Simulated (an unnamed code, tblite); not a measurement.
Cost and result up the ladder for Cu(PH3)(CN) (CH3CuNP) (7 atoms). Total charge 0; singlet. Geometry: PBE-D4/def2-SVP.

```csv
atom,x (Å),y (Å),z (Å)
Cu1,-0.4791,0.3184,-0.6323
P2,0.7544,-0.4990,0.9833
H3,0.8176,0.1888,2.2364
H4,2.1608,-0.6678,0.7815
H5,0.4714,-1.8062,1.4916
C6,-1.5287,1.0117,-1.9981
N7,-2.1964,1.4541,-2.8623
```

The unnamed code on 4 threads of Arm Neoverse V1 on a shared host; xTB runs through tblite on one thread. Times are rough, summed over both states, and most runs start from the orbitals of an earlier one. PBE0-D4/def2-TZVP serves as the yardstick here, not as an exact answer. The other state is a triplet.

The xTB rows come from tblite.

xTB has no spin-polarisation term.

| level | functions | vertical triplet (eV) | difference from PBE0-D4/def2-TZVP (eV) |
| --- | --- | --- | --- |
| GFN1-xTB | 32 | 3.89 | -0.71 |
| GFN2-xTB | 29 | 3.63 | -0.97 |
| PBE0-D4/def2-TZVP (with forces) | 162 | 4.60 | 0.00 |
| PBE-D4/def2-TZVP | 162 | 4.56 | -0.04 |

(1) Estimate how long each takes.

## Answers

(1) PBE-D4/def2-TZVP 10 s; PBE0-D4/def2-TZVP (with forces) 20 s. On shared hardware such times vary by a factor of up to 3.
